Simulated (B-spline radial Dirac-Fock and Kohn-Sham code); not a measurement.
Cf²⁺: non-radiative channels of the N2 vacancy

System: californium as Cf²⁺ in the configuration [Rn] 5f10, inside a Watson sphere of charge -2 and radius 2 Å (a model of the Madelung potential; inside it an electron's potential energy is raised by 14.4 eV).

Model: one-electron (LDA, Dirac) transition rates at Dirac-Fock energies. Program: a radial atomic solver. Kinetic energies are configuration averages from the vacuum level; the two-hole energies are estimated from single-hole states.

```
transition  kinetic energy (eV)  width (meV)  share (%)
   N2-N4N6                55.70          631        5.1
   N2-N4N7                67.92         1950       15.9
   N2-N5N6                112.5          906        7.4
   N2-N4O1                182.4          734        6.0
   N2-N4O2                262.6          610        5.0
   N2-N5O2                321.9          500        4.1
   N2-N4O3                347.3          667        5.4
   N2-N4O5                479.6          488        4.0
   N2-N6O2                720.1          422        3.4
   N2-N7O2                735.7          640        5.2
```

Coster-Kronig rates are the weakest part of this model and often come out 1.5 to 2.5 times too large. Super-Coster-Kronig decay this fast strains the one-particle picture, and such widths tend to come out too large. The listed channels hold 62 % of the non-radiative rate. Summed by principal shells, of 12.3 eV in all: NNO 56.8 %, NNN 32.6 %, NNP 5.7 %, NOO 4.2 %, NOP 0.7 %.

Values without a named source are computed, but for edge energies of neutral atoms, which are taken from tables.
